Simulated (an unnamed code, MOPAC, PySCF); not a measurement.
Ru@Si12, neutral singlet in the gas phase. The multiplicity was assumed; other spin states weren't computed. In the def2 sets core potentials replace the inner electrons of Ru.

Cartesian coordinates (Å):
```xyz
13

Ru     0.0000     0.0000     0.0000
Si     2.3413    -0.0027     1.1904
Si     1.1725     2.0247     1.1951
Si    -1.1678     2.0250     1.1977
Si    -2.3392    -0.0009     1.1960
Si    -1.1694    -2.0277     1.1918
Si     1.1709    -2.0292     1.1890
Si     2.3394     0.0014    -1.1963
Si     1.1690     2.0280    -1.1915
Si    -1.1712     2.0289    -1.1889
Si    -2.3414     0.0022    -1.1906
Si    -1.1722    -2.0249    -1.1949
Si     1.1680    -2.0246    -1.1976
```
Charge 0, multiplicity 1.

All levels are single points at this geometry (r2SCAN-D4/def2-SVP); Pople sets use spherical d functions. Orbital energies aren't observables, and empty levels follow the basis.

PBE-D3(BJ)/def2-TZVP in the unnamed code gives HOMO (eV) = -4.89.

Task: Estimate the HOMO (eV) from each of these levels: B3LYP-D3(BJ)/def2-TZVP in the unnamed code; PBE0-D3(BJ)/def2-TZVP in the unnamed code; r2SCAN-D4/def2-TZVP in the unnamed code; B3LYP/6-31G* (LANL2DZ on Ru) in PySCF; PBE/6-31G* (LANL2DZ on Ru) in PySCF; HF/6-31G* (LANL2DZ on Ru) in PySCF; PM6 in MOPAC; PM7 in MOPAC.

Result: 
| level | HOMO (eV) |
|---|---|
| B3LYP-D3(BJ)/def2-TZVP in the unnamed code | -5.75 |
| PBE0-D3(BJ)/def2-TZVP in the unnamed code | -6.06 |
| r2SCAN-D4/def2-TZVP in the unnamed code | -5.10 |
| B3LYP/6-31G* (LANL2DZ on Ru) in PySCF | -5.81 |
| PBE/6-31G* (LANL2DZ on Ru) in PySCF | -4.90 |
| HF/6-31G* (LANL2DZ on Ru) in PySCF | -7.07 |
| PM6 in MOPAC | -6.62 |
| PM7 in MOPAC | -6.56 |
